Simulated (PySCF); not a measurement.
## Simulated characterisation data

Level of theory: σ from GIAO-PBE0/pcSseg-1, coordinates at the GFN2-xTB level, in PySCF (a single conformation, non-relativistic, in vacuum, fast rotation and ring inversion assumed for equivalent nuclei).

Shifts are taken against calculated references (same method and geometry level): 1H, 13C vs TMS. Splittings of carbon signals by F and P are missing where no couplings were computed. Where no couplings were computed, multiplicities follow the n + 1 count of equivalent neighbours, and m marks all less simple cases (inequivalent or close neighbours, rings, F or P nearby). Shifts are as computed. Against solution values, carbons near 30 ppm lie about +3 ppm off and those near 130 ppm about +5 ppm. Of 1309 compounds with measured shifts, 239 miss one by over three times the rms of a fit or turn the order of signals round; such compounds aren't used in these exercises. OH and NH positions are gas-phase values without hydrogen bonding to other molecules.

Compound 1 (C7H11N). 1H NMR (400 MHz, computed): δ 7.07 (m, 1H), 6.50 (m, 1H), 6.50 (m, 1H), 6.21 (d, 1H), 5.71 (m, 1H), 5.62 (m, 1H), 5.53 (m, 1H), 3.99 (s, 2H), 0.50 (br s, 2H). 13C{1H} NMR (computed): δ 148.4 (C), 146.5 (CH), 140.1 (CH), 139.9 (CH), 126.5 (CH2), 126.3 (CH2), 43.7 (CH2). Structure: `C(=C\C=C)(/C=C)CN`.

Compound 2 (C6H9FO). 1H NMR (400 MHz, computed): δ 4.73 (m, 1H), 3.10 (m, 1H), 2.51 (m, 1H), 2.24 (m, 1H), 2.17 (m, 1H), 2.16 (m, 1H), 1.61 (m, 1H), 1.60 (m, 1H), 1.59 (m, 1H). 13C{1H} NMR (computed): δ 215.0, 97.2, 42.1, 40.0, 33.7, 23.6. Structure: SMILES F[C@H]1C(=O)CCCC1.

Compound 3 (C5H11FSi). 1H NMR (400 MHz, computed): δ 5.53 (m, 1H), 2.74 (m, 1H), 2.55 (m, 1H), 1.70 (m, 1H), 1.26 (d, 3H), 1.24 (d, 3H), 0.92 (m, 1H). 13C{1H} NMR (computed): δ 81.3, 29.5, 28.7, 28.3, 26.9. Structure: SMILES CC(C)[C@@H]1[SiH2][C@@H]1F.

Cost: 3 timed runs behind this (PBE0/pcSseg-1 NMR shielding; inputs of 17 to 19 atoms) took 27 to 46 s of wall time each, on one thread of various Arm Neoverse and Intel Xeon processors. The hosts were shared with other jobs, which can slow a run.
